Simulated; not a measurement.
# Molecular dynamics, step by step

CH$_{2}$S$_{2}$Se (SMILES [SeH2].S=C=S), singlet, PBE0-D4/def2-SVP. Settings (timestep in fs, temperature in K, friction in 1/fs; T counts 18 degrees of freedom, while the starting velocities carry no drift of the centre of mass, so T starts below the set value):

```yaml
hamiltonian: {xc: pbe0, dispersion: d4}
md: {n_steps: 30, timestep: 0.25, temperature: 200, ensemble: nvt_langevin, seed: 248, friction: 0.002, initial_velocities: maxwell_boltzmann}
```

Start (the SMILES describes the start alone):

```xyz
6
angstrom
Se 0.6385 -0.1918 -1.7567
H -0.0453 -0.5286 -3.0109
H -0.5583 0.4875 -1.2504
S -1.2588 -0.8225 2.1800
C -0.0117 0.0773 2.0092
S 1.2355 0.9781 1.8288
```

| step | time (fs) | potential energy less the start (meV) | kinetic energy (meV) | T (K) |
| --- | --- | --- | --- | --- |
| 0 | 0.00 | 0.0 | 129.3 | 167 |
| 2 | 0.50 | 2.6 | 126.1 | 163 |
| 4 | 1.00 | 9.2 | 117.5 | 151 |
| 6 | 1.50 | 18.2 | 104.1 | 134 |
| 8 | 2.00 | 27.7 | 95.3 | 123 |
| 10 | 2.50 | 35.9 | 88.8 | 115 |
| 12 | 3.00 | 42.2 | 82.1 | 106 |
| 14 | 3.50 | 45.9 | 76.3 | 98 |
| 16 | 4.00 | 46.7 | 78.3 | 101 |
| 18 | 4.50 | 45.5 | 77.2 | 99 |
| 20 | 5.00 | 43.4 | 79.4 | 102 |
| 22 | 5.50 | 41.5 | 78.5 | 101 |
| 24 | 6.00 | 40.6 | 76.2 | 98 |
| 26 | 6.50 | 41.2 | 77.4 | 100 |
| 28 | 7.00 | 43.3 | 75.0 | 97 |
| 30 | 7.50 | 46.3 | 71.5 | 92 |

Step 6, positions (Å) and forces (eV/Å):

| atom | x | y | z | Fx | Fy | Fz |
| --- | --- | --- | --- | --- | --- | --- |
| Se1 | 0.638 | -0.190 | -1.757 | 0.826 | -0.093 | 0.420 |
| H2 | -0.003 | -0.552 | -2.999 | -0.352 | -0.119 | -0.510 |
| H3 | -0.543 | 0.472 | -1.249 | -0.474 | 0.217 | 0.113 |
| S4 | -1.262 | -0.826 | 2.181 | 0.092 | 0.038 | -0.011 |
| C5 | -0.002 | 0.075 | 2.009 | -0.725 | -0.470 | 0.091 |
| S6 | 1.234 | 0.980 | 1.829 | 0.633 | 0.427 | -0.103 |

Step 16, positions (Å) and forces (eV/Å):

```
atom       x       y       z      Fx      Fy      Fz
 Se1   0.638  -0.188  -1.758   1.100  -0.106   0.529
  H2   0.045  -0.598  -3.005  -0.488  -0.096  -0.529
  H3  -0.543   0.457  -1.237  -0.611   0.206   0.022
  S4  -1.268  -0.831   2.182   0.678   0.402  -0.086
  C5   0.010   0.069   2.010  -1.567  -0.981   0.199
  S6   1.232   0.983   1.831   0.888   0.576  -0.135
```

Step 22, positions (Å) and forces (eV/Å):

| atom | x | y | z | Fx | Fy | Fz |
| --- | --- | --- | --- | --- | --- | --- |
| Se1 | 0.639 | -0.187 | -1.759 | 0.665 | -0.060 | 0.304 |
| H2 | 0.061 | -0.630 | -3.024 | -0.350 | 0.060 | -0.104 |
| H3 | -0.560 | 0.455 | -1.229 | -0.314 | 0.004 | -0.177 |
| S4 | -1.271 | -0.833 | 2.183 | 0.817 | 0.468 | -0.105 |
| C5 | 0.013 | 0.063 | 2.010 | -1.618 | -0.961 | 0.205 |
| S6 | 1.232 | 0.985 | 1.832 | 0.800 | 0.489 | -0.123 |

Last step (30):

Se1  (0.640, -0.185, -1.759)
H2  (0.071, -0.668, -3.052)
H3  (-0.593, 0.451, -1.226)
S4  (-1.273, -0.836, 2.184)
C5  (0.012, 0.053, 2.010)
S6  (1.232, 0.988, 1.833)
(Å)

Hardware: 4 CPU threads of an Arm Neoverse V2, shared host. Wall time about 32 s.
